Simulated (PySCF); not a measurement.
## Ionising AlAt

RHF-MP2; Al def2-SVPD, At def2-SVPD with ECP60; scalar-relativistic core potentials (PySCF 2.14). Neutral (RHF): singlet (closed shell), Re = 2.660 Å, ωe = 286 cm⁻¹, De = 3.54 eV.

AlAt⁺ (UHF): doublet (σ ↑), Re = 2.490 Å, ωe = 368 cm⁻¹. The energies at the minima are -503.39737 hartree for AlAt and -503.09065 for AlAt⁺.

(1) Work out the adiabatic ionisation energy, without and with harmonic zero-point energies (1 hartree = 27.2114 eV, 1 eV = 8065.5 cm⁻¹), and the change of the bond length.

AlAt⁻ (UHF): doublet (π ↑), Re = 2.966 Å, ωe = 161 cm⁻¹. The energies at the minima are -503.39737 hartree for AlAt and -503.40789 for AlAt⁻.

(2) Work out the adiabatic electron affinity, without and with harmonic zero-point energies (1 hartree = 27.2114 eV, 1 eV = 8065.5 cm⁻¹), and the change of the bond length.

Correlated steps freeze 9 core orbitals. Correlated levels converge slowly with the basis: in double zeta they bind strong bonds too weakly, by up to about 1 eV, and carry superposition errors of some tenths. These are scalar-relativistic numbers at best; spin–orbit coupling would shift them, the dissociation energy most. Where the molecule has an RHF reference, its open-shell atoms are computed with UHF. States were picked by a PBE0 search and need not be the measured ground states.

Neutral and ion stand on different kinds of reference determinant, which adds to the error of the difference.

## Answers

(1) At MP2: 0.30672 hartree = 8.346 eV between the minima; the zero-point term (368.0 − 286.0)/2 cm⁻¹ = +0.005 eV makes it 8.351 eV. Re changes by -17.0 pm against the neutral. The electron leaves a σ orbital, and the shorter bond of the ion fits an antibonding orbital, or a change in how ionic the bond is.

(2) At MP2: 0.01052 hartree = 0.286 eV between the minima; the zero-point term (286.0 − 161.0)/2 cm⁻¹ = +0.008 eV makes it 0.294 eV. Re changes by +30.6 pm against the neutral. The electron enters a π orbital, and the ion is left as a loose complex of an ion and an atom.
